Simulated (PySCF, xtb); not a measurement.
pyridine (C5H5N), SMILES c1ccncc1.

GFN2-xTB run with xtb at its own geometry gives an orbital gap of 3.21 eV and a dipole moment of 2.10 D.

Geometry optimised at B3LYP-D3(BJ)/def2-SVP.

**Question.** What does PBE0/def2-TZVP run with PySCF give? (The exact figures need the calculation; the answer reports its results.)

**Answer.** gap 6.55 eV (levels -7.41 and -0.86 eV), dipole 2.21 D.
